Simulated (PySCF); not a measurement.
`[OH][Cd][OH]`, CdH₂O₂: shieldings with and without spin–orbit coupling

Geometry:
```csv
atom,x (Å),y (Å),z (Å)
Cd1,0.205,0.039,-0.022
O2,0.321,0.239,1.923
H3,-0.488,0.621,2.282
O4,0.241,-0.104,-1.975
H5,-0.204,-0.906,-2.271
```

Level of theory for the GIAO shieldings: PBE0/pcJ-1 (dyall-v2z on Cd), isolated molecule, Gaussian nuclear model, structure from PBE0-D3(BJ)/def2-SVP (PySCF 2.14 with density-fitted X2C routines).

Equivalent atoms are averaged.

Isotropic shieldings, Schrödinger Hamiltonian:
| atoms | σ (ppm) |
| --- | --- |
| Cd1 | 3592 |
| O2/O4 | 359.6 |
| H3/H5 | 31.14 |

Task: How do these values change with scalar relativity and with spin–orbit coupling?

Result: 
| atoms | place against the nearest atom past Zn | scalar change | spin change | σ, full (ppm) |
| --- | --- | --- | --- | --- |
| Cd1 | itself | +48 | +780 | 4420 |
| O2/O4 | bonded | -17.4 | -0.2 | 341.9 |
| H3/H5 | 2 bonds away | -0.46 | +0.10 | 30.77 |

Scalar change: spin-free X2C less non-relativistic. Spin change: spin–orbit X2C less spin-free X2C; at a heavy nucleus it also holds the spin-dependent field terms, which shield all compounds of the element alike (a few ppm at F already). At H3/H5 (2 bonds away): shielded by 0.10 ppm, so its chemical shift falls against a spin-free estimate.

Task: How much does spin–orbit coupling lower the total energy, and what happens to the HOMO–LUMO gap?

Result: With screened-nuclear spin–orbit coupling the energy falls by 17.3 eV, nearly all of it in the cores of the heavy atoms; the gap stays at 6.66 eV.

Cost: 3 timed runs behind this (PBE0/pcJ-1 Cd:dyall-v2z NMR shielding; inputs of 5 atoms) took 15 to 44 s of wall time each, on one thread of Intel Xeon Platinum 8375C. The hosts were shared, so the times are rough.
